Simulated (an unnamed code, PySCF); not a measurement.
Process, species as SMILES: ClC(Cl)Cl [chloroform] -> Cl[C-](Cl)Cl + H+
Geometries: B3LYP-D3(BJ)/def2-TZVP minima from the unnamed code.
Geometry of the first species:
```xyz
5

C     -0.0077     0.0005     0.4558
H     -0.0259     0.0016     1.5371
Cl     0.0149     1.6916    -0.0853
Cl     1.4596    -0.8576    -0.0583
Cl    -1.4702    -0.8343    -0.1077
```

Wanted: gas-phase deprotonation energy (enthalpy at 298 K, with B3LYP-D3(BJ) rigid-rotor harmonic-oscillator terms from PySCF), in kcal/mol. Valence correlation only, unless marked. No spin-orbit coupling. Non-relativistic. Anions need diffuse functions: aug- sets have them; def2-D sets add few; the other sets have none. Basis-set limits of correlation are two-point, X^-3; Hartree-Fock from the larger set. [CCSD(T)-MP2]/basis is that difference in the basis named.

RI-MP2/CBS(aug-cc-pV(T+d)Z,aug-cc-pV(Q+d)Z)+[CCSD(T)-MP2]/aug-cc-pV(T+d)Z (unnamed code) gives 359.6 kcal/mol.

**Question.** Another calculation gave 360.9 kcal/mol. Which level was it?
A. B3LYP/def2-TZVPD (unnamed code)
B. HF/def2-TZVPD (PySCF)
C. PBE/def2-TZVPD (unnamed code)
D. r2SCAN0/def2-TZVPD (unnamed code)

**Answer.** D, r2SCAN0/def2-TZVPD (unnamed code). The others give 357.2 (B3LYP), 367.0 (HF), 354.3 (PBE) kcal/mol.
